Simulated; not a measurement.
Reactions of `[CH3][GeH]([F])[SeH]`.

Calculated with an electronic-structure code (gas phase, PBE0-D4/def2-TZVP geometries, no zero-point term in ΔE). CCSD(T)/CBS is the MP2 limit (def2-TZVPP, def2-QZVPP) plus CCSD(T) − MP2 in def2-TZVPP, frozen cores. This one scheme is used for every species. Functionals use def2-TZVPP. For Ge, Se outer-core shells are correlated without core-valence functions, which leaves a few kJ/mol of doubt a bond. Scalar relativity is left out up to krypton. One conformer a species, not always the lowest.

```json
{"reaction": "`[CH3][GeH]([F])[SeH]` → `[CH3][Ge][F]` + H₂Se", "ωB97M-V (kJ/mol)": "163", "r2SCAN-D4 (kJ/mol)": "183"}
{"reaction": "`[CH3][GeH]([F])[SeH]` + `O=CO[SiH3]` → `O=C([SeH])O[SiH3]` + `[CH3][GeH2][F]`", "ωB97M-V (kJ/mol)": "91", "r2SCAN-D4 (kJ/mol)": "85"}
{"reaction": "`[CH3][GeH]([F])[SeH]` + H₂ → `[CH3][GeH2][SeH]` + H–F", "ωB97M-V (kJ/mol)": "53", "r2SCAN-D4 (kJ/mol)": "60"}
{"reaction": "`[CH3][GeH]([F])[SeH]` + CH₃OH → `C[O][GeH]([CH3])[SeH]` + H–F", "ωB97M-V (kJ/mol)": "34", "r2SCAN-D4 (kJ/mol)": "36"}
{"reaction": "`[CH3][GeH]([F])[SeH]` + `CCO` → `CC[O][GeH]([CH3])[F]` + H₂Se", "ωB97M-V (kJ/mol)": "15", "r2SCAN-D4 (kJ/mol)": "17"}
{"reaction": "`[CH3][GeH]([F])[SeH]` + H–F → `[CH3][GeH]([F])[F]` + H₂Se", "ωB97M-V (kJ/mol)": "-16", "r2SCAN-D4 (kJ/mol)": "-15"}
{"reaction": "`[CH3][GeH]([F])[SeH]` + `C=[CH][GeH3]` → `C=[C]([GeH3])[SeH]` + `[CH3][GeH2][F]`", "ωB97M-V (kJ/mol)": "103", "r2SCAN-D4 (kJ/mol)": "101"}
{"reaction": "`[CH3][GeH]([F])[SeH]` + `CC(O)F` → `CC(O)(F)[SeH]` + `[CH3][GeH2][F]`", "ωB97M-V (kJ/mol)": "111", "r2SCAN-D4 (kJ/mol)": "110"}
{"reaction": "`[CH3][GeH]([F])[SeH]` + `OPO` → `OP(O)[SeH]` + `[CH3][GeH2][F]`", "ωB97M-V (kJ/mol)": "40", "r2SCAN-D4 (kJ/mol)": "31"}
{"reaction": "`[CH3][GeH]([F])[SeH]` + HCl → `[CH3][GeH]([Cl])[SeH]` + H–F", "ωB97M-V (kJ/mol)": "-11", "r2SCAN-D4 (kJ/mol)": "-9"}
```

Give the CCSD(T)/CBS values in the same order. (Best estimate.)

The calculation gave: 172, 93, 47, 26, 14, -6, 100, 113, 41, -16 kJ/mol.

Largest T1 diagnostic: 0.016, for `O=CO[SiH3]`.

Wall times of runs on species here (2 to 15 atoms): CCSD(T)/def2-QZVPP single point (5 runs), 0.15 to 87 s each on 2 threads; B97M-V/def2-TZVPP single point (17 runs), 0.15 to 19 s each on 2 to 4 threads; MP2/def2-QZVPP single point (17 runs), 6 to 53 s each on 2 to 4 threads, plus one NVIDIA H100 GPU for 2 of the runs; PBE0-D4/def2-TZVP vibrational analysis (17 runs), 0.15 s to 3.9 min each on 2 to 4 threads. They ran on various AMD EPYC, Arm Neoverse and Intel Xeon processors (where recorded). Some hosts and some GPUs were shared, and the program was a development build.
